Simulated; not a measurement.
C2H9OPSi, SMILES `C[SiH](C)OP`, relaxed with RKS PBE-D4/def2-SVP from a rough embedded geometry. The force threshold is 0.03 eV/Å; the program also tests the step.

The species carries charge 0 and has multiplicity 1.

Start:

```xyz
14

C    -1.009   -1.756   -0.079
Si   -0.269   -0.118   -0.340
C    -0.760    0.938    1.090
O     1.415   -0.174   -0.541
P     2.080    1.071   -1.178
H    -0.815   -2.448   -0.986
H    -2.119   -1.700   -0.035
H    -0.642   -2.252    0.764
H    -0.910    0.481   -1.578
H    -0.356    0.604    2.037
H    -0.422    1.998    0.963
H    -1.855    1.033    1.196
H     2.305    1.750   -0.012
H     3.356    0.573   -1.300
```

| step | energy (eV) | largest force (eV/Å) | largest move (Å) |
| --- | --- | --- | --- |
| 1 | -21412.7108 | 5.291 | 0.000 |
| 2 | -21413.3818 | 2.217 | 0.146 |
| 3 | -21413.5189 | 0.920 | 0.200 |
| 4 | -21413.5493 | 0.110 | 0.172 |
| 5 | -21413.5539 | 0.149 | 0.094 |
| 6 | -21413.5569 | 0.064 | 0.049 |
| 7 | -21413.5585 | 0.105 | 0.068 |
| 8 | -21413.5595 | 0.112 | 0.059 |
| 9 | -21413.5604 | 0.129 | 0.055 |
| 10 | -21413.5613 | 0.101 | 0.040 |
| 11 | -21413.5622 | 0.069 | 0.065 |
| 12 | -21413.5627 | 0.095 | 0.068 |
| 13 | -21413.5632 | 0.064 | 0.027 |
| 14 | -21413.5637 | 0.020 | 0.048 |
| 15 | -21413.5640 | 0.043 | 0.072 |
| 16 | -21413.5642 | 0.029 | 0.012 |

End:

```xyz
14

C    -0.944   -1.827   -0.093
Si   -0.441   -0.041   -0.360
C    -0.960    1.064    1.072
O     1.256   -0.065   -0.494
P     2.197    1.276   -0.888
H    -0.599   -2.465   -0.931
H    -2.048   -1.918   -0.021
H    -0.502   -2.222    0.845
H    -1.029    0.492   -1.645
H    -0.531    0.701    2.029
H    -0.619    2.108    0.915
H    -2.065    1.083    1.175
H     3.164    1.190    0.190
H     3.122    0.623   -1.794
```

Hardware: 4 threads of an AMD EPYC 9R14 on a shared host. Wall time 22 s, peak host memory 0.18 GiB.
